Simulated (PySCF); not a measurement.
A fit for the ¹⁷O shielding

GIAO PBE0/pcSseg-1 on GFN2-xTB geometries (PySCF 2.14, gas phase, non-relativistic):

| SMILES | HOMO–LUMO gap (eV) | σ(O) (ppm) |
| --- | --- | --- |
| COC[Si@H](C)[SiH2]CCl | 7.77 | 315.5 |
| CCO[Si@@H](C)[SiH2]CCl | 7.64 | 301.7 |
| CC(=O)[Si@@H](C)[SiH2]CCl | 5.60 | -526.7 |
| C[Si@@H](C=O)[SiH2]CCl | 5.46 | -603.3 |
| C[Si@H]([SiH2]CCl)c1ccco1 | 6.04 | 14.6 |

Question: Fit σ(O) as a line in the HOMO–LUMO gap. How well does it hold?

Answer: σ = -2485.4 + 366.9 x, with x in eV; correlation +0.93, rms deviation 146.5 ppm, largest 283.8 ppm at `C[Si@H]([SiH2]CCl)c1ccco1`. A larger gap weakens the paramagnetic term, which raises σ.

Question: A further member, `CC(C)O[Si@H](C)[SiH2]CCl`, has x = 7.51. What does the line predict, and what does the calculation give?

Answer: The line gives 270.0 ppm; the calculation 269.3 ppm, a difference of -0.7 ppm, within the usual scatter of the fit.

Cost: 6 timed runs behind this (PBE0/pcSseg-1 NMR shielding; inputs of 16 to 24 atoms) needed 26 s to 2.6 min of wall time each (median 1.7 min), on one thread of various AMD EPYC, Arm Neoverse and Intel Xeon processors. The hosts were shared with other jobs.
